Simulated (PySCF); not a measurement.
## Simulated characterisation data

Calculated, not measured (PySCF): shieldings: GIAO PBE0/pcSseg-1, GFN2-xTB geometry. Single conformer, one averaged value for each set of equivalent atoms, no solvent, non-relativistic Hamiltonian.

Shifts are taken against calculated references (same method and geometry level): ¹H and ¹³C vs TMS. Splittings of carbon signals by F and P are missing where no couplings were computed. Where no couplings were computed, multiplicities follow the n + 1 count of equivalent neighbours, and m marks all less simple cases (inequivalent or close neighbours, rings, F or P nearby). Shifts are as computed. Against solution values, carbons near 30 ppm lie about +3 ppm off and those near 130 ppm about +5 ppm. Of 1313 compounds with measured shifts, 239 miss one by over three times the rms of a fit or turn the order of signals round; such compounds aren't used in these exercises. Groups on amide-type nitrogens are kept apart (slow C–N rotation).

Compound 1 (C7H5FO2). ¹H NMR (500 MHz, computed): δ 8.71 (d, 1H), 8.34 (s, 1H), 7.70 (m, 1H), 7.25 (m, 1H), 7.13 (m, 1H). ¹³C{¹H} NMR (computed): δ 172.9 (C), 162.7 (CH), 159.5 (C), 136.2 (CH), 121.8 (CH), 119.0 (CH), 113.1 (CH). Structure: `O=COc1cccc(F)c1`.

Compound 2 (C8H10). ¹H NMR (500 MHz, computed): δ 6.92 (s, 1H), 5.47 (q, 1H), 4.77 (m, 1H), 4.72 (m, 1H), 2.28 (s, 3H), 1.96 (d, 3H). ¹³C{¹H} NMR (computed): δ 166.0 (C), 154.9 (C), 149.1 (CH), 148.2 (C), 113.2 (CH), 95.3 (CH2), 18.3 (CH3), 16.6 (CH3). Structure: SMILES C=C1C=C(C)/C1=C\C.

Compound 3 (C5H9NO3). ¹H NMR (500 MHz, computed): δ 8.23 (s, 1H), 4.73 (s, 2H), 3.17 (s, 3H), 2.95 (s, 3H). ¹³C{¹H} NMR (computed): δ 167.9 (C), 166.5 (CH), 65.0 (CH2), 36.0 (CH3), 35.3 (CH3). Structure: SMILES O=COCC(N(C)C)=O.

Time and hardware: 3 timed runs behind this (PBE0/pcSseg-1 NMR shielding; inputs of 15 to 18 atoms) needed 29 to 77 s of wall time each, on one thread of Intel Xeon Platinum 8375C or Intel Xeon Platinum 8488C (where recorded). Some hosts were shared with other jobs.
